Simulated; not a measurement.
Results of a calculation; reference values are marked as such.
Fr68+, 19 electrons, occupied as [Ar] 3d1.

Level of theory: Dirac Kohn-Sham, PBE, spin-unpolarised, spherical densities, finite nucleus; open shells fill j = l - 1/2 first; Fermi nuclear charge, rms radius 5.6951 fm (a radial shooting solver on a logarithmic mesh with Libxc functionals).

Energy parts (eV):
part                       energy
total                  -518370.32
kinetic                 640042.14
electron-nucleus      -1206102.93
Hartree                  53954.79
exchange-correlation     -6264.32

Orbitals (lengths in bohr, moments of r in powers of bohr; <r^-3> diverges for s and p1/2; r(max) is where P^2 peaks):
orbital  occ.  eigenvalue (eV)    r(max)       <r^4>  <r^-3>
1s1/2       2        -106629.3  0.008954   2.625e-07       -
2s1/2       2        -23859.87   0.05260  0.00003526       -
2p1/2       2        -23229.10   0.03803  0.00002038       -
2p3/2       4        -20278.33   0.04623  0.00003490   29380
3s1/2       2        -9291.336    0.1435    0.001019       -
3p1/2       2        -9045.993    0.1326   0.0008432       -
3p3/2       4        -8275.983    0.1474    0.001201    8282
3d3/2       1        -7942.930    0.1122   0.0007009    1499
3d5/2       0        -7772.043    0.1161   0.0007775    1193

The highest occupied level is 3d3/2 at -7942.9 eV. The electron density at the nucleus is 4.068e+06 e/bohr^3. For comparison, the ionisation energy in NIST's Atomic Spectra Database is 8020 eV (theoretical). In exact Kohn-Sham theory the highest level is minus the ionisation energy, but local and semilocal functionals leave it too shallow, through self-interaction and a potential that decays too fast; potentials with the right tail come closer.

Beside tabulated values, note that spin-unpolarised runs miss the spin-polarisation part of the exchange energy of open shells.

Timing: the calculation behind this needed 0.07 s on one thread (processor not recorded).
